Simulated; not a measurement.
Task: Charge is removed step by step from the 4f up level of the neodymium ion Nd2+, starting from [Xe] 4f(up 4, down 0). Calculated with a radial shooting solver on a logarithmic mesh with Libxc functionals: scalar-relativistic Kohn-Sham, PBE, spin-polarised, spherical densities, point nucleus. At the starting occupation the eigenvalue is -15.479 eV. Estimate the energy to remove one whole electron from this level, the eigenvalue at the end, and how far E(n) bends from a straight line.

Result: Delta-SCF 23.377 eV; final eigenvalue -31.693 eV; the deviation from the straight line is -2.031 eV at 0.5 electron removed, the largest on the grid computed. Slater's transition state (half an electron removed) gives 23.215 eV. Integrating minus the eigenvalue over the occupation (Janak's theorem) gives 23.338 eV. In this scalar-relativistic scheme the density is built from large components alone, so the theorem holds only approximately. The mean slope of the eigenvalue, de/dn, is 16.2 eV per electron. Ionisation energy of Nd2+ in the NIST Atomic Spectra Database: 22.09 eV (semi-empirical).

Cost: 5 timed runs behind this took 0.41 to 0.49 s of wall time each (median 0.44 s), on one thread (processor not recorded).
